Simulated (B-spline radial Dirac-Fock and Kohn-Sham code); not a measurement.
# Np⁷⁵⁺: scattering cross sections and density moments

System: Np⁷⁵⁺, [Ne] 3s2 3p6.

Input file task.json (cfg lists n, l and occupation; rrms is the nuclear radius in fm):

```json
{"items": [{
  "Z": 93,
  "q": 75,
  "cfg": [[1, 0, 2], [2, 0, 2], [2, 1, 6], [3, 0, 2], [3, 1, 6]],
  "A": 237,
  "rrms": 5.7436,
  "do": ["scatter"],
  "s": [0.0, 0.08, 0.09, 0.12, 0.15, 0.18, 0.23, 0.28, 0.36, 0.44, 0.55, 0.69, 0.86, 1.08, 1.34, 1.68, 2.09, 2.61, 3.26, 4.06, 5.07, 6.33, 7.9],
  "pz": [0, 0.1, 0.2, 0.3, 0.4, 0.5, 0.6, 0.8, 1.0, 1.2, 1.4, 1.6, 1.8, 2.0, 2.5, 3.0, 4.0, 5.0, 7.0, 10.0, 15.0, 20.0, 30.0, 40.0, 60.0, 100.0],
  "hv_scatter": [5000, 8047.8, 10000, 20000, 50000, 100000, 200000, 500000]
}]}
```

Run with: `python xray_run.py task.json out`

These are calculated numbers from a radial atomic solver; the model is configuration-average Dirac-Fock orbitals.

| Quantity | Value |
| --- | --- |
| Sum of ⟨r⟩ | 1.546 bohr |
| Sum of ⟨r²⟩ | 0.2036 bohr² |
| Sum of ⟨1/r⟩ | 559.06 per bohr |
| Langevin diamagnetic susceptibility | -0.161 × 10⁻⁶ cm³/mol |
| Lamb shielding (α²/3)Σ⟨1/r⟩ | 9924 ppm |

Coherent scattering is the Thomson cross section weighted by f₀², without anomalous dispersion; incoherent scattering is Klein-Nishina weighted by S. The Lamb formula is the non-relativistic shielding expression. Electron correlation is left out. A dash stands where the photon energy is too low for the approximation behind that column; near and below the binding energies the other columns are rough too.

```
hν (keV)  coherent (b)  incoherent (b)  incoherent per electron (b)
       5         212.7               –                            –
  8.0478         208.2               –                            –
      10         204.4               –                            –
      20         176.7               –                            –
      50         92.67           3.333                        0.185
     100         41.89           4.872                        0.271
     200         14.92           5.416                        0.301
     500         3.169           4.666                        0.259
```

Incoherent scattering overtakes coherent scattering between 200 and 500 keV.
